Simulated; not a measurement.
Reaction (ligand exchange at a Zn–C bond): `C[S][Zn][CH](C)C` + H₂S → `C[S][Zn][SH]` + `CCC`

Calculated with an electronic-structure code (gas phase, PBE0-D4/def2-TZVP geometries, no zero-point term in ΔE). CCSD(T)/CBS adds triple-zeta CCSD(T) − MP2 to the extrapolated MP2 energy (def2 sets, frozen cores). This one scheme is used for every species. DFT in def2-TZVPP. Scalar relativity is left out up to krypton. Each species was taken in one conformer, which may not be the lowest.

`C[S][Zn][CH](C)C`:

Cartesian coordinates in Å:
```
C -2.041 -1.709 2.291
S -0.230 -1.840 2.464
Zn 0.480 -0.548 0.860
C 1.151 0.615 -0.573
C 1.224 -0.103 -1.917
C 0.349 1.908 -0.684
H -2.384 -2.083 1.327
H -2.475 -2.331 3.074
H -2.389 -0.687 2.434
H 2.172 0.873 -0.267
H 0.234 -0.409 -2.269
H 1.849 -0.999 -1.879
H 1.644 0.556 -2.688
H 0.337 2.476 0.250
H 0.771 2.563 -1.458
H -0.692 1.719 -0.965
```

H₂S:

Cartesian coordinates in Å:
```
S -0.505 -0.286 -0.217
H 0.596 0.220 -0.792
H -0.091 0.065 1.009
```

`C[S][Zn][SH]`:

Cartesian coordinates in Å:
```
C 0.781 -1.240 0.869
S 1.335 0.472 0.570
Zn -0.388 1.353 -0.386
S -2.118 2.259 -1.322
H 1.615 -1.750 1.352
H 0.551 -1.759 -0.060
H -0.078 -1.276 1.537
H -1.698 1.940 -2.559
```

`CCC`:

Cartesian coordinates in Å:
```
C 0.735 -0.336 -0.999
C -0.504 0.192 -0.295
C -0.362 0.194 1.218
H 0.953 -1.364 -0.693
H 1.613 0.270 -0.757
H 0.616 -0.330 -2.085
H -0.717 1.208 -0.644
H -1.371 -0.413 -0.580
H -1.261 0.576 1.707
H 0.479 0.819 1.532
H -0.180 -0.815 1.597
```

```json
{"species": "`C[S][Zn][CH](C)C`", "r2SCANh-D4 energy (Eh)": "-2335.96417"}
{"species": "H₂S", "r2SCANh-D4 energy (Eh)": "-399.37252"}
{"species": "`C[S][Zn][SH]`", "r2SCANh-D4 energy (Eh)": "-2616.28790"}
{"species": "`CCC`", "r2SCANh-D4 energy (Eh)": "-119.10107"}
```

Work out ΔE.

ΔE = (-2616.28790) + (-119.10107) − (-2335.96417) − (-399.37252) = -0.05228 Eh = -137.3 kJ/mol. CCSD(T)/CBS gives -135.4 kJ/mol.

Largest T1 diagnostic among the species: 0.014.

Leaving LDA and LC-ωPBE aside and taking each functional with its dispersion term where it has one, the values, not all of them listed here, spread over 18.2 kJ/mol, from BHLYP-D4 to BLYP-D4. LDA lies +6.0 kJ/mol from PBE without D4. At CCSD(T), def2-SVP lies +15.3 kJ/mol from the extrapolated value and def2-TZVPP +7.8 kJ/mol. From BLYP to BHLYP (50 % exact exchange), in def2-TZVPP and without D4, ΔE moves by −15.7 kJ/mol.

Wall-clock times of runs on species here (3 to 16 atoms): CCSD(T)/def2-SVP single point (2 runs), 0.15 to 2.2 s each on 2 threads; LC-wPBE/def2-TZVPP single point (2 runs), 2.2 to 2.8 s each on 2 to 4 threads, plus one NVIDIA H100 GPU for one of the runs; r2SCANh-D4/def2-TZVPP single point (4 runs), 0.4 to 4.8 s each on 2 to 4 threads, plus one NVIDIA H100 GPU for one of the runs; PBE0-D4/def2-TZVP vibrational analysis (4 runs), 2.9 s to 2.2 min each on 2 to 4 threads, plus one NVIDIA H100 GPU for one of the runs. The processor wasn't recorded. Some GPUs were shared, and the program was a development build.
